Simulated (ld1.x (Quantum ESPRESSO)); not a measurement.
Results of a calculation; reference values are marked as such.
## Hardness and transferability of assorted potentials

Generated with ld1.x 7.5 (TM, RRKJ, ultrasoft, PAW), atompaw 4.2 or ONCVPSP 4.0.1. The cutoff is in Ry: for ld1.x and atompaw files where the sum of valence levels is converged to 10 mRy in a Bessel basis, for ONCV files where the hardest occupied wave has 1 mHa per electron of residual kinetic energy. The error is the largest all-electron minus pseudo excitation energy over each file’s own four to seven test configurations (ionisations up to +4, promotions, holes and added fractions of an electron), all of which were solved. The labels leave out finer settings (local radius, basis sizes, second energies), which also bear on the numbers. Spin-polarised tests are not counted. The rows are a selection from randomly drawn settings: files with unsolved tests, undetermined cutoffs or missed reference levels are left out.

A true bound ghost makes a file unfit for plane-wave use even where its test errors are small: the radial tests pick states by their node count and pass the ghost by.

| element | potential | cutoff (Ry) | largest error (meV) | bound ghosts |
| --- | --- | --- | --- | --- |
| Al | TM, revPBE, non-relativistic, rc 2.20/2.40/2.45 (spd), local d, core correction yes, reference 3s2 3p1 | 8 | +35 | none |
| K | TM, PBEsol, scalar-relativistic, rc 3.00/4.20/3.40 (spd), local s, core correction yes, reference 4s1 4p0 | 6 | -7.6 | none |
| Ba | TM semilocal, PBEsol, scalar-relativistic, rc 3.25/3.60/2.55 (spd), local s, core correction no, reference 5d0 6s1 6p0 | 6 | +394 | none |
| At | TM, PBE, fully relativistic, rc 1.35/2.00/1.60 (spd), local s, core correction yes, reference 5d10 6s1.5 6p5.5 | 100 | -120 | none |

**Question.** Fill in the row for Bi: TM, LDA (PZ), scalar-relativistic, rc 1.95/1.70/1.95 (spd), local p, core correction yes, reference 5d10 6s2 6p2.

**Answer.** cutoff 60 Ry, largest error -24 meV, bound ghosts: s.

**Question.** Fill in the row for In: RRKJ, PBE, scalar-relativistic, rc 2.10/3.10/3.40 (spd), local smoothed, core correction yes, reference 5s2 5p1.

**Answer.** cutoff 18 Ry, largest error -184 meV, bound ghosts: none.

**Question.** Fill in the row for Fe: ultrasoft, PBE, scalar-relativistic, rc 1.54/1.32/1.22 (spd), local smoothed, core correction no, reference 3s2 3p6 3d6 4s0 4p0.

**Answer.** cutoff 80 Ry, largest error +177 meV, bound ghosts: none.

Cost: 7 timed runs behind this took 0.68 to 6.3 s of wall time each (median 1.8 s), on one thread (processor not recorded).
